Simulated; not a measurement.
Isolated molecules relaxed with PBE0-D4/def2-TZVP; ΔE leaves out vibrations. CBS: MP2 limit from def2 TZ/QZ plus the TZ coupled-cluster correction, frozen cores. DFT in def2-TZVPP. def2 core potentials past Kr. For Zr outer-core shells are correlated without core-valence functions, which leaves a few kJ/mol of doubt a bond. One conformer a species, not always the lowest.

Reaction (redistribution): `C[O][Zr]1234([F])([N](C)C)[C@H]5[C@@H]1[C@@H]2[C@@H]3[C@H]54` + `C[SiH]1N=C1N` → `C[O][Zr]1234([NH2])([N](C)C)[C@H]5[C@@H]1[C@@H]2[C@@H]3[C@H]54` + `C[SiH]1N=C1F`

`C[O][Zr]1234([F])([N](C)C)[C@H]5[C@@H]1[C@@H]2[C@@H]3[C@H]54`:

Cartesian coordinates in Å:
```
C -2.726 0.761 1.717
O -1.407 0.398 1.489
Zr 0.312 0.414 0.625
F 1.668 1.079 1.844
N 0.740 -1.569 0.418
C 2.073 -1.965 0.044
C -0.200 -2.656 0.354
C 1.460 1.403 -1.400
C 0.418 0.586 -1.892
C -0.806 1.179 -1.522
C -0.521 2.373 -0.819
C 0.876 2.509 -0.743
H -3.132 1.335 0.874
H -3.349 -0.130 1.853
H -2.807 1.374 2.621
H 2.121 -2.351 -0.988
H 2.770 -1.123 0.116
H 2.458 -2.752 0.708
H -0.281 -3.075 -0.662
H 0.098 -3.480 1.020
H -1.194 -2.325 0.663
H 2.519 1.217 -1.508
H 0.538 -0.336 -2.442
H -1.791 0.789 -1.736
H -1.250 3.047 -0.393
H 1.414 3.297 -0.237
```

`C[SiH]1N=C1N`:

Z-matrix (Å, degrees):
```
C
Si 1 1.857
H 1 1.094 2 110.1
H 1 1.093 2 111.1 3 119.3
H 1 1.091 2 110.5 3 -119.9
N 2 1.761 1 121.2 3 86.3
C 2 1.776 1 124.3 3 137.8
H 2 1.483 1 112.4 3 -62.5
N 7 1.339 2 161.6 1 73.8
H 9 1.009 7 118.9 2 178.2
H 9 1.002 7 120.3 2 15.6
```

`C[O][Zr]1234([NH2])([N](C)C)[C@H]5[C@@H]1[C@@H]2[C@@H]3[C@H]54`:

```xyz
28

C     0.822    1.207   -3.050
O     0.442    1.025   -1.732
Zr   -0.398    0.270   -0.161
N    -2.074    1.348    0.367
N     0.940    0.771    1.312
C     0.602    0.653    2.706
C     2.341    1.038    1.114
C     0.091   -2.126   -0.765
C    -0.331   -2.137    0.584
C    -1.695   -1.784    0.612
C    -2.118   -1.568   -0.720
C    -1.019   -1.788   -1.569
H     1.843    1.605   -3.105
H     0.157    1.917   -3.555
H     0.798    0.262   -3.609
H    -3.046    1.079    0.387
H    -2.011    2.338    0.564
H     0.855    1.571    3.259
H     1.136   -0.177    3.198
H    -0.471    0.485    2.833
H     2.568    1.144    0.051
H     2.645    1.970    1.615
H     2.979    0.236    1.519
H     1.090   -2.338   -1.119
H     0.287   -2.360    1.441
H    -2.307   -1.685    1.496
H    -3.110   -1.274   -1.030
H    -1.015   -1.683   -2.644
```

`C[SiH]1N=C1F`:

```xyz
9

C     1.004   -0.162    0.992
Si   -0.262    0.564   -0.144
N    -0.335    0.054   -1.867
C    -1.315   -0.383   -1.202
F    -2.311   -1.137   -1.624
H     1.205   -1.202    0.733
H     0.663   -0.116    2.029
H     1.937    0.405    0.923
H    -0.587    1.976    0.160
```

```
             level  ΔE (kJ/mol)  difference from CCSD(T)/CBS
           ωB97X-V        176.8                          6.9
           ωB97M-V        172.2                          2.3
               PBE        178.8                          8.9
            r2SCAN        182.1                         12.2
              PBE0        180.3                         10.4
     HF/def2-TZVPP        178.6                          8.7
    MP2/def2-TZVPP        171.7                          1.8
SCS-MP2/def2-TZVPP        169.9                          0.0
      HF/CBS(def2)        179.4                          9.5
    CCSD/CBS(def2)        171.7                          1.8
       CCSD(T)/CBS        169.9                            0
```

Largest T1 diagnostic among the species: 0.015.

In def2-TZVPP, CCSD(T) changes the Hartree–Fock value by −12.3 kJ/mol (the triples alone add −1.8 kJ/mol) and MP2 changes it by −6.9 kJ/mol.

CCSD(T)/CBS has its own doubt, a few kJ/mol and more with outer-core shells, so smaller differences from it don't rank the levels.

Wall-clock times of runs on species here (9 to 28 atoms): PBE0-D4/def2-TZVPP single point (4 runs), 2.7 to 12 s each on 2 to 11 threads, plus one NVIDIA H100 GPU for 2 of the runs; wB97X-V/def2-TZVPP single point (4 runs), 7 to 11 s each on 2 to 11 threads, plus one NVIDIA H100 GPU for 2 of the runs; wB97M-V/def2-TZVPP single point (4 runs), 9 to 17 s each on 2 to 11 threads, plus one NVIDIA H100 GPU for 2 of the runs; PBE0-D4/def2-TZVP relaxation (4 runs), 23 to 92 s each on 2 to 11 threads, plus one NVIDIA H100 GPU for 2 of the runs; CCSD(T)/def2-TZVPP single point (4 runs), 95 s to 3.1 min each on 2 to 11 threads, plus one NVIDIA H100 GPU for 2 of the runs; PBE0-D4/def2-TZVP vibrational analysis, 3.3 min on 2 threads. They ran on AMD EPYC 7R13 or Arm Neoverse V1. The hosts were shared with other jobs. The program was a development build.
